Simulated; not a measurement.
A made-up structure of C$_{2}$H$_{4}$B$_{2}$, singlet:

| atom | x (Å) | y (Å) | z (Å) |
| --- | --- | --- | --- |
| B1 | -0.7765 | 1.8873 | -0.4737 |
| C2 | -0.2248 | 0.5553 | -0.1382 |
| C3 | 0.2302 | -0.5528 | 0.1396 |
| B4 | 0.7766 | -1.8873 | 0.4737 |
| H5 | -0.6343 | 2.3241 | -1.5752 |
| H6 | -1.3591 | 2.5115 | 0.3601 |
| H7 | 0.4326 | -0.7619 | 1.1588 |
| H8 | 0.1003 | -2.8576 | 0.3143 |

It is relaxed with PBE-D4/def2-SVP and then PBE0-D4/def2-TZVP. Atoms count as bonded within 1.22 times the sum of their covalent radii (H–H: 0.88 Å). The end point is not checked to be a true minimum.

Q: Does its bonding change? (A judgement: the text doesn't fix the answer.)

A: Computed: Yes. Formed: none; broken: C3–H7.

Where it ends: The first stage lowers the energy by 3.76 eV in 12 steps. It ends as C₂H₄B₂ ([BH2][C][C][BH2]):
```xyz
8
angstrom
B -0.9272 2.0112 -0.5825
C -0.4018 0.6971 -0.1487
C 0.0358 -0.3937 0.2124
B 0.5634 -1.7066 0.6473
H -0.4715 2.5376 -1.5518
H -1.8011 2.5321 0.0414
H 1.4792 -1.7500 1.4112
H 0.0681 -2.7090 0.2300
```

Labels in which every atom is bracketed show which atoms are joined, not bond orders.

For scale, one of the runs: PBE0-D4/def2-TZVP relaxation, 148 basis functions, launched by `dft run in.yaml --threads 2 --pin off --events-out ev --progress --plain --max-ram 4352MiB`. Hardware: 2 CPU threads of an Arm Neoverse V2, shared host. Wall time about 11 s.
